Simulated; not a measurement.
Nudged elastic band run: BClH$_{4}$O$_{2}$

The input (input.yaml):

```yaml
crystal:
  periodic: [false, false, false]
  atoms:
    - { symbol: B, position_ang: [-0.204107, -0.615915, -0.044922] }
    - { symbol: O, position_ang: [-0.08723, -0.824201, 1.278217] }
    - { symbol: H, position_ang: [-0.890864, -0.775257, 1.771859] }
    - { symbol: O, position_ang: [0.861651, -0.655642, -0.849704] }
    - { symbol: H, position_ang: [1.670662, -0.837573, -0.39448] }
    - { symbol: Cl, position_ang: [-1.80106, -0.278756, -0.768106] }
    - { symbol: H, position_ang: [0.28227, 2.836871, 0.771229] }
    - { symbol: H, position_ang: [0.511578, 2.479373, 1.386605] }
basis:
  gaussian: { orbitals: def2-SVP }
hamiltonian:
  xc: hf
neb:
  order_check: false
  images: 7
  f_tol: 0.05
  max_iterations: 60
  final_atoms:
    - { symbol: B, position_ang: [0.06654534, 0.44117988, -0.64723381] }
    - { symbol: O, position_ang: [-0.00401265, 0.13362221, 2.06988639] }
    - { symbol: H, position_ang: [-0.92236187, -0.02717807, 2.22979008] }
    - { symbol: O, position_ang: [1.23993463, -0.14937346, -0.85290793] }
    - { symbol: H, position_ang: [1.21067167, -1.08941362, -0.948314] }
    - { symbol: Cl, position_ang: [-1.46050228, -0.49619007, -0.78730816] }
    - { symbol: H, position_ang: [-0.00301595, 1.61814828, -0.49495088] }
    - { symbol: H, position_ang: [0.2156411, 0.89810484, 2.5817363] }
  initial_path:
    images:
      - { positions_ang: [[-0.204107, -0.615915, -0.044922], [-0.08723, -0.824201, 1.278217], [-0.890864, -0.775257, 1.771859], [0.861651, -0.655642, -0.849704], [1.670662, -0.837573, -0.39448], [-1.80106, -0.278756, -0.768106], [0.28227, 2.836871, 0.771229], [0.511578, 2.479373, 1.386605]] }
      - { positions_ang: [[-0.15531408, -0.46420841, -0.03243046], [-0.05955826, -0.60969278, 1.39971838], [-0.88877576, -0.63883092, 1.86004122], [0.94596796, -0.50155596, -0.81772517], [1.62451664, -0.87763823, -0.51052555], [-1.75991872, -0.21271638, -0.79990126], [0.23193251, 2.48104221, 0.68809657], [0.40404971, 2.15250046, 1.36342427]] }
      - { positions_ang: [[-0.10652117, -0.31250182, -0.01993893], [-0.03188652, -0.39518456, 1.52121976], [-0.88668752, -0.50240484, 1.94822345], [1.03028491, -0.34746991, -0.78574634], [1.57837128, -0.91770346, -0.62657111], [-1.71877743, -0.14667676, -0.83169653], [0.18159503, 2.12521341, 0.60496415], [0.29652142, 1.82562793, 1.34024354]] }
      - { positions_ang: [[-0.05772825, -0.16079522, -0.00744739], [-0.00421479, -0.18067635, 1.64272114], [-0.88459928, -0.36597876, 2.03640567], [1.11460187, -0.19338387, -0.7537675], [1.53222592, -0.95776868, -0.74261666], [-1.67763615, -0.08063713, -0.86349179], [0.13125754, 1.76938462, 0.52183172], [0.18899314, 1.49875539, 1.31706281]] }
      - { positions_ang: [[-0.00893534, -0.00908863, 0.00504414], [0.02345695, 0.03383187, 1.76422252], [-0.88251104, -0.22955268, 2.1245879], [1.19891882, -0.03929782, -0.72178867], [1.48608056, -0.99783391, -0.85866221], [-1.63649487, -0.01459751, -0.89528705], [0.08092006, 1.41355583, 0.43869929], [0.08146485, 1.17188286, 1.29388208]] }
      - { positions_ang: [[0.00993483, 0.1034785, -0.15802534], [0.01658955, 0.05877946, 1.84063849], [-0.89247374, -0.17895903, 2.15088844], [1.20917278, -0.06681673, -0.75456848], [1.41722834, -1.02072884, -0.88107516], [-1.59249672, -0.13499565, -0.86829233], [0.05993605, 1.46470394, 0.20528675], [0.11500891, 1.10343835, 1.61584564]] }
      - { positions_ang: [[0.028805, 0.21604562, -0.32109483], [0.00972215, 0.08372704, 1.91705445], [-0.90243645, -0.12836537, 2.17718899], [1.21942673, -0.09433564, -0.7873483], [1.34837612, -1.04362376, -0.90348811], [-1.54849857, -0.25539379, -0.84129761], [0.03895205, 1.51585205, -0.02812579], [0.14855297, 1.03499385, 1.93780919]] }
      - { positions_ang: [[0.04767517, 0.32861275, -0.48416432], [0.00285475, 0.10867463, 1.99347042], [-0.91239916, -0.07777172, 2.20348954], [1.22968068, -0.12185455, -0.82012811], [1.2795239, -1.06651869, -0.92590106], [-1.50450042, -0.37579193, -0.81430288], [0.01796805, 1.56700017, -0.26153833], [0.18209703, 0.96654935, 2.25977275]] }
      - { positions_ang: [[0.06654534, 0.44117988, -0.64723381], [-0.00401265, 0.13362221, 2.06988639], [-0.92236187, -0.02717807, 2.22979008], [1.23993463, -0.14937346, -0.85290793], [1.21067167, -1.08941362, -0.948314], [-1.46050228, -0.49619007, -0.78730816], [-0.00301595, 1.61814828, -0.49495088], [0.2156411, 0.89810484, 2.5817363]] }
```

Run as:

```bash
$ dft run input.yaml --threads 1 --pin off --max-ram 2048MiB --backend cpu --events-out ev --progress --plain --runs-dir out
```

Output, in part (warnings, iteration lines, the closing report on the highest movable image, with atoms numbered from 0):

```
NEB end point (image 0): max|allowed force component| = 2.968e-2 eV/Å (the criterion of neb.relax_end_points is 1.000e-2)
NEB end point (image 8): max|allowed force component| = 2.194e-2 eV/Å (the criterion of neb.relax_end_points is 1.000e-2)
NEB iter   1: max|band force component| = 1.126e1 eV/Å  barrier→ = 4.8278 eV  barrier← = 3.8638 eV  Δτ_max = 0.2000 Å  (319 SCF iters)
NEB iter   2: max|band force component| = 2.950e0 eV/Å  barrier→ = 3.3082 eV  barrier← = 2.3443 eV  Δτ_max = 0.2000 Å  (221 SCF iters)
NEB iter   3: max|band force component| = 3.287e0 eV/Å  barrier→ = 3.0977 eV  barrier← = 2.1337 eV  Δτ_max = 0.0995 Å  (229 SCF iters)
NEB iter   4: max|band force component| = 2.058e0 eV/Å  barrier→ = 2.5396 eV  barrier← = 1.5757 eV  Δτ_max = 0.1001 Å  (227 SCF iters)
NEB iter   5: max|band force component| = 6.695e-1 eV/Å  barrier→ = 2.3470 eV  barrier← = 1.3830 eV  Δτ_max = 0.0952 Å  (229 SCF iters)
NEB iter   6: max|band force component| = 5.237e-1 eV/Å  barrier→ = 2.3632 eV  barrier← = 1.3993 eV  Δτ_max = 0.0694 Å  (229 SCF iters)
NEB iter   7: max|band force component| = 5.361e-1 eV/Å  barrier→ = 2.2842 eV  barrier← = 1.3202 eV  Δτ_max = 0.0344 Å  (233 SCF iters)
NEB iter   8: max|band force component| = 1.892e0 eV/Å  barrier→ = 2.2572 eV  barrier← = 1.2932 eV  CI = image 5  Δτ_max = 0.0691 Å  (235 SCF iters)
NEB iter   9: max|band force component| = 3.032e0 eV/Å  barrier→ = 2.6167 eV  barrier← = 1.6527 eV  CI = image 5  Δτ_max = 0.0691 Å  (229 SCF iters)
NEB iter  10: max|band force component| = 2.301e0 eV/Å  barrier→ = 2.7877 eV  barrier← = 1.8238 eV  CI = image 5  Δτ_max = 0.1400 Å  (232 SCF iters)
NEB iter  11: max|band force component| = 7.819e-1 eV/Å  barrier→ = 2.9671 eV  barrier← = 2.0031 eV  CI = image 5  Δτ_max = 0.0476 Å  (230 SCF iters)
NEB iter  12: max|band force component| = 3.997e-1 eV/Å  barrier→ = 2.9413 eV  barrier← = 1.9774 eV  CI = image 5  Δτ_max = 0.0283 Å  (236 SCF iters)
NEB iter  13: max|band force component| = 1.907e-1 eV/Å  barrier→ = 2.9370 eV  barrier← = 1.9731 eV  CI = image 5  Δτ_max = 0.0264 Å  (236 SCF iters)
NEB iter  14: max|band force component| = 1.031e-1 eV/Å  barrier→ = 2.9335 eV  barrier← = 1.9696 eV  CI = image 5  Δτ_max = 0.0487 Å  (236 SCF iters)
NEB iter  15: max|band force component| = 1.020e-1 eV/Å  barrier→ = 2.9297 eV  barrier← = 1.9658 eV  CI = image 5  Δτ_max = 0.0244 Å  (234 SCF iters)
NEB iter  16: max|band force component| = 1.083e-1 eV/Å  barrier→ = 2.9275 eV  barrier← = 1.9636 eV  CI = image 5  Δτ_max = 0.0244 Å  (236 SCF iters)
NEB iter  17: max|band force component| = 7.263e-2 eV/Å  barrier→ = 2.9252 eV  barrier← = 1.9613 eV  CI = image 5  Δτ_max = 0.0244 Å  (236 SCF iters)
NEB iter  18: max|band force component| = 9.107e-2 eV/Å  barrier→ = 2.9230 eV  barrier← = 1.9590 eV  CI = image 5  Δτ_max = 0.0244 Å  (237 SCF iters)
NEB iter  19: max|band force component| = 1.068e-1 eV/Å  barrier→ = 2.9208 eV  barrier← = 1.9568 eV  CI = image 5  Δτ_max = 0.0244 Å  (235 SCF iters)
NEB iter  20: max|band force component| = 1.215e-1 eV/Å  barrier→ = 2.9187 eV  barrier← = 1.9547 eV  CI = image 5  Δτ_max = 0.0487 Å  (237 SCF iters)
NEB iter  21: max|band force component| = 1.556e-1 eV/Å  barrier→ = 2.9147 eV  barrier← = 1.9507 eV  CI = image 5  Δτ_max = 0.0487 Å  (234 SCF iters)
NEB iter  22: max|band force component| = 3.333e-1 eV/Å  barrier→ = 2.9110 eV  barrier← = 1.9471 eV  CI = image 5  Δτ_max = 0.0244 Å  (234 SCF iters)
NEB iter  23: max|band force component| = 2.087e-1 eV/Å  barrier→ = 2.9093 eV  barrier← = 1.9453 eV  CI = image 5  Δτ_max = 0.0486 Å  (236 SCF iters)
NEB iter  24: max|band force component| = 2.361e-1 eV/Å  barrier→ = 2.9059 eV  barrier← = 1.9419 eV  CI = image 5  Δτ_max = 0.0486 Å  (233 SCF iters)
NEB iter  25: max|band force component| = 4.177e-1 eV/Å  barrier→ = 2.9025 eV  barrier← = 1.9385 eV  CI = image 5  Δτ_max = 0.0244 Å  (233 SCF iters)
NEB iter  26: max|band force component| = 3.510e-1 eV/Å  barrier→ = 2.9006 eV  barrier← = 1.9367 eV  CI = image 5  Δτ_max = 0.0485 Å  (235 SCF iters)
NEB iter  27: max|band force component| = 4.289e-1 eV/Å  barrier→ = 2.8967 eV  barrier← = 1.9327 eV  CI = image 5  Δτ_max = 0.0959 Å  (233 SCF iters)
NEB iter  28: max|band force component| = 5.714e-1 eV/Å  barrier→ = 2.8925 eV  barrier← = 1.9286 eV  CI = image 5  Δτ_max = 0.0967 Å  (230 SCF iters)
NEB iter  29: max|band force component| = 4.471e-1 eV/Å  barrier→ = 2.8885 eV  barrier← = 1.9245 eV  CI = image 5  Δτ_max = 0.1929 Å  (232 SCF iters)
NEB iter  30: max|band force component| = 6.000e-1 eV/Å  barrier→ = 2.8837 eV  barrier← = 1.9197 eV  CI = image 5  Δτ_max = 0.0970 Å  (228 SCF iters)
NEB iter  31: max|band force component| = 6.913e-1 eV/Å  barrier→ = 2.8791 eV  barrier← = 1.9151 eV  CI = image 5  Δτ_max = 0.0488 Å  (229 SCF iters)
NEB iter  32: max|band force component| = 5.122e-1 eV/Å  barrier→ = 2.8749 eV  barrier← = 1.9109 eV  CI = image 5  Δτ_max = 0.0979 Å  (231 SCF iters)
NEB iter  33: max|band force component| = 3.558e-1 eV/Å  barrier→ = 2.8726 eV  barrier← = 1.9086 eV  CI = image 5  Δτ_max = 0.1000 Å  (229 SCF iters)
NEB iter  34: max|band force component| = 3.638e-1 eV/Å  barrier→ = 2.8714 eV  barrier← = 1.9075 eV  CI = image 5  Δτ_max = 0.0920 Å  (233 SCF iters)
NEB iter  35: max|band force component| = 1.594e-1 eV/Å  barrier→ = 2.8711 eV  barrier← = 1.9072 eV  CI = image 5  Δτ_max = 0.0979 Å  (232 SCF iters)
NEB iter  36: max|band force component| = 1.117e-1 eV/Å  barrier→ = 2.8710 eV  barrier← = 1.9071 eV  CI = image 5  Δτ_max = 0.0944 Å  (231 SCF iters)
NEB iter  37: max|band force component| = 1.232e-1 eV/Å  barrier→ = 2.8710 eV  barrier← = 1.9070 eV  CI = image 5  Δτ_max = 0.0879 Å  (234 SCF iters)
NEB iter  38: max|band force component| = 3.319e-1 eV/Å  barrier→ = 2.8710 eV  barrier← = 1.9070 eV  CI = image 5  Δτ_max = 0.0441 Å  (234 SCF iters)
NEB iter  39: max|band force component| = 5.812e-1 eV/Å  barrier→ = 2.8710 eV  barrier← = 1.9070 eV  CI = image 5  Δτ_max = 0.0221 Å  (226 SCF iters)
NEB iter  40: max|band force component| = 2.629e-1 eV/Å  barrier→ = 2.8710 eV  barrier← = 1.9070 eV  CI = image 5  Δτ_max = 0.0443 Å  (227 SCF iters)
NEB iter  41: max|band force component| = 8.142e-2 eV/Å  barrier→ = 2.8710 eV  barrier← = 1.9070 eV  CI = image 5  Δτ_max = 0.0813 Å  (224 SCF iters)
NEB iter  42: max|band force component| = 8.361e-2 eV/Å  barrier→ = 2.8710 eV  barrier← = 1.9070 eV  CI = image 5  Δτ_max = 0.0406 Å  (226 SCF iters)
NEB iter  43: max|band force component| = 7.711e-2 eV/Å  barrier→ = 2.8710 eV  barrier← = 1.9070 eV  CI = image 5  Δτ_max = 0.0405 Å  (223 SCF iters)
NEB iter  44: max|band force component| = 5.409e-2 eV/Å  barrier→ = 2.8710 eV  barrier← = 1.9070 eV  CI = image 5  Δτ_max = 0.0405 Å  (223 SCF iters)
NEB iter  45: max|band force component| = 3.744e-2 eV/Å  barrier→ = 2.8710 eV  barrier← = 1.9070 eV  CI = image 5  Δτ_max = 0.0000 Å  (587 SCF iters)
Total energy: -17305.99702655 eV, -635.9836602995 hartree
Atom 0 at     0.087320     0.123599     0.178730 Å, force    -0.000108     0.000326     0.000470 eV/Å
Atom 1 at    -0.018275     0.083284     1.695222 Å, force     0.000307     0.000040    -0.000130 eV/Å
Atom 2 at    -0.865076    -0.205914     2.011252 Å, force    -0.000264    -0.000059     0.000047 eV/Å
Atom 3 at     1.240427    -0.427158    -0.286035 Å, force     0.000203    -0.000056     0.000338 eV/Å
Atom 4 at     1.232002    -0.650957    -1.202189 Å, force    -0.000156     0.000075    -0.000231 eV/Å
Atom 5 at    -1.498161    -0.290659    -0.643674 Å, force    -0.000005    -0.000002    -0.000002 eV/Å
Atom 6 at     0.143741     1.516484     0.210799 Å, force    -0.000005     0.000083     0.000014 eV/Å
Atom 7 at     0.020923     1.180220     1.186593 Å, force     0.000028    -0.000406    -0.000505 eV/Å
Dipole moment:    -0.146615     0.149851     0.161019 e Å
```

It converged. The profile has 2 maxima (images 1, 5) with wells between them (image 3): this band takes more than one step, which may be the mechanism or a detour left from its start path. Neighbouring images differ by up to 2.6 eV, so the band resolves the path poorly. A vibrational analysis at the climbing image gives one clearly imaginary mode, 1943i cm⁻¹: a first-order saddle point. The orbitals stay closed-shell, which can raise the energy where a bond breaks towards radicals; this wasn't checked here.

Final band (atoms are numbered from 1 in the order of the input):

```json
{"image": "0", "path coordinate (Å)": "0.00", "energy (eV)": "0.00", "B1–O2 (Å)": "1.34", "H7–H8 (Å)": "0.75", "B1–H7 (Å)": "3.58"}
{"image": "1", "path coordinate (Å)": "1.03", "energy (eV)": "0.08", "B1–O2 (Å)": "1.34", "H7–H8 (Å)": "0.75", "B1–H7 (Å)": "3.46"}
{"image": "2", "path coordinate (Å)": "2.07", "energy (eV)": "0.08", "B1–O2 (Å)": "1.34", "H7–H8 (Å)": "0.75", "B1–H7 (Å)": "3.48"}
{"image": "3", "path coordinate (Å)": "3.10", "energy (eV)": "0.03", "B1–O2 (Å)": "1.34", "H7–H8 (Å)": "0.75", "B1–H7 (Å)": "3.23"}
{"image": "4", "path coordinate (Å)": "4.13", "energy (eV)": "0.30", "B1–O2 (Å)": "1.34", "H7–H8 (Å)": "0.74", "B1–H7 (Å)": "2.36"}
{"image": "5", "path coordinate (Å)": "5.16", "energy (eV)": "2.87", "B1–O2 (Å)": "1.52", "H7–H8 (Å)": "1.04", "B1–H7 (Å)": "1.39"}
{"image": "6", "path coordinate (Å)": "5.98", "energy (eV)": "1.38", "B1–O2 (Å)": "1.69", "H7–H8 (Å)": "2.01", "B1–H7 (Å)": "1.21"}
{"image": "7", "path coordinate (Å)": "6.80", "energy (eV)": "1.06", "B1–O2 (Å)": "2.29", "H7–H8 (Å)": "2.38", "B1–H7 (Å)": "1.19"}
{"image": "8", "path coordinate (Å)": "7.62", "energy (eV)": "0.96", "B1–O2 (Å)": "2.74", "H7–H8 (Å)": "3.17", "B1–H7 (Å)": "1.19"}
```

The run took 8.6 min on 1 thread of Arm Neoverse N1, with other jobs on the host, peak memory 0.15 GiB.
